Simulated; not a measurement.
Values are calculated unless marked as measured or tabulated.
Excited configurations of No+: one electron is placed in a higher orbital outside [Rn] 5f14. The ground configuration is [Rn] 5f14 7s1. Level of theory: scalar-relativistic Kohn-Sham, PBE, spin-polarised, spherical densities, finite nucleus; open shells are filled with parallel spins first (spin-orbit coupling, left out, can overturn this in heavy ions); Fermi nuclear charge, rms radius 5.9 fm (estimated from 0.836 A^(1/3) + 0.57 fm) (a radial shooting solver on a logarithmic mesh with Libxc functionals). Excitation = E - E(ground); binding = E(ion) - E, where the ion is the core of charge +2; n* = 2/sqrt(2 binding) in atomic units, and the quantum defect is n - n*.

outer orbital  excitation (eV)  binding (eV)     n*  quantum defect  eigenvalue (eV)  <r> (bohr)
6d                       3.840         9.247  2.426           3.574           -5.853       3.164
6f                       9.479         3.608  3.884           2.116           -2.614       8.565
7p                       4.717         8.370  2.550           4.450           -6.405       4.742
7d                       8.350         4.738  3.389           3.611           -3.619       7.654
7f                      10.656         2.431  4.731           2.269           -1.871       14.67

The Delta-SCF ionisation energy is 13.087 eV (NIST Atomic Spectra Database: 12.93 eV, theoretical). Self-interaction in the functional shifts the binding energies and quantum defects, so they are the method's values and not measured ones.

Timing: 7 timed runs behind this took 0.34 to 0.46 s of wall time each (median 0.37 s), on one thread (processor not recorded).
